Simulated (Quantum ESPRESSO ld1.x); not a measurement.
Np28+, configuration [Kr] 4d10 4f14 5s2 5p3. All-electron calculation, scalar-relativistic Kohn-Sham, relativistic LDA (MacDonald-Vosko exchange, VWN5 correlation), spin-unpolarised, spherical densities, point nucleus. Program: ld1.x of Quantum ESPRESSO 7.5.

Normalised radial functions P(r) = r R(r), r in bohr:

| r | 5s | 5p | 6s |
|---|---|---|---|
| 0.00123 | 0.1913 | 0.0089 | 0.1260 |
| 0.001615 | 0.2230 | 0.0137 | 0.1468 |
| 0.002136 | 0.2567 | 0.0213 | 0.1690 |
| 0.002804 | 0.2878 | 0.0326 | 0.1895 |
| 0.003681 | 0.3127 | 0.0496 | 0.2059 |
| 0.00487 | 0.3247 | 0.0757 | 0.2137 |
| 0.006393 | 0.3132 | 0.1125 | 0.2060 |
| 0.008391 | 0.2670 | 0.1639 | 0.1755 |
| 0.0111 | 0.1712 | 0.2340 | 0.1123 |
| 0.01457 | 0.0252 | 0.3166 | 0.0160 |
| 0.01928 | -0.1690 | 0.4045 | -0.1120 |
| 0.02531 | -0.3608 | 0.4656 | -0.2380 |
| 0.03322 | -0.4795 | 0.4572 | -0.3153 |
| 0.04395 | -0.4218 | 0.3184 | -0.2753 |
| 0.05769 | -0.1269 | 0.0274 | -0.0786 |
| 0.07573 | 0.3287 | -0.3565 | 0.2220 |
| 0.1002 | 0.6694 | -0.6369 | 0.4391 |
| 0.1315 | 0.5061 | -0.5171 | 0.3134 |
| 0.1726 | -0.2026 | 0.0776 | -0.1679 |
| 0.2284 | -0.9044 | 0.7809 | -0.5944 |
| 0.2998 | -0.7274 | 0.8351 | -0.3642 |
| 0.3935 | 0.3716 | -0.0167 | 0.4308 |
| 0.5207 | 1.4371 | -1.1524 | 0.8298 |
| 0.6835 | 1.4711 | -1.5034 | 0.0615 |
| 0.8971 | 0.7751 | -0.9728 | -1.0556 |
| 1.187 | 0.1969 | -0.3119 | -1.1619 |
| 1.558 | 0.0227 | -0.0472 | -0.5001 |
| 2.045 | 0.0009 | -0.0027 | -0.0875 |
| 2.706 | 0.0000 | 0.0000 | -0.0048 |

5s: eigenvalue -992.76 eV, 4 radial nodes at r = 0.0152, 0.0625, 0.162, 0.363 bohr, <r> = 0.610 bohr, 90 % of the charge inside 0.851 bohr. 5p: eigenvalue -867.94 eV, 3 radial nodes at r = 0.0589, 0.168, 0.392 bohr, <r> = 0.663 bohr, 90 % of the charge inside 0.927 bohr. 6s (empty): eigenvalue -573.59 eV, 5 radial nodes at r = 0.0151, 0.0622, 0.159, 0.343, 0.693 bohr, <r> = 1.02 bohr, 90 % of the charge inside 1.40 bohr.

Time and hardware: the run behind this took 1.7 s of wall time on one thread (processor not recorded).
